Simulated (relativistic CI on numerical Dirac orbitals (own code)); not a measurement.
Radial Dirac CI calculation of Rf II.

Command:

```sh
python run_levels.py task.json out
```

Input:

```
atom Rf  Z=104  charge=1  electrons=103
nucleus A=267  rms_radius_fm=5.9532
hamiltonian dirac-coulomb  breit=on  qed=on  c_scale=1
orbitals kli  potential=per-configuration
slater_scale 1
correlation none
mixing on
grid step=0.0125 r_max=161.8
scf mixing=0.4 start=green max_iterations=150 tolerance=2e-08 node_fill=0.05
configurations
  [Rn] 5f14 6d 7s2
end
```

Output:

```
SCF 1: [Rn] 5f14 6d 7s2
 iter      energy (Ha)   residual   last orbital (Ha)
    1    -38646.407033   2.74e+00     -0.93972
    2    -38688.181132   1.16e+00     -0.58162
    3    -38691.541898   5.23e-01     -0.57905
    4    -38692.394519   1.50e-01     -0.60093
    5    -38692.434762   2.38e-02     -0.60203
    6    -38692.443124   4.59e-03     -0.60444
    7    -38692.443659   1.25e-03     -0.60529
    8    -38692.444171   1.18e-03     -0.60582
    9    -38692.443954   6.90e-05     -0.60582
   10    -38692.443946   2.09e-05     -0.60584
   11    -38692.443939   2.48e-06     -0.60583
   12    -38692.443939   4.40e-08     -0.60584
   13    -38692.443939   1.03e-08     -0.60584
orbital energies (Ha): 5f5/2 -1.1540  5f7/2 -1.0461  6s -3.2706  6p1/2 -2.2680  6p3/2 -1.5095  7s -0.6058  6d3/2 -0.5108  6d5/2 -0.4717
configuration averages (Ha): Dirac-Coulomb, Breit, QED
  6d                          -38692.443939   59.491441   42.802373
levels: no., configuration, term, J, E (cm-1), weight
   1 6d                     2D   3/2              0.0  1.00
   2 6d                     2D   5/2           5595.5  1.00
lowest total energy -38590.165423 Ha
end: converged
```

With so few configurations and no correlation, terms lie too far apart (by 10 to 50 % or more near neutrality), their order can be wrong, and levels of other configurations are missing.
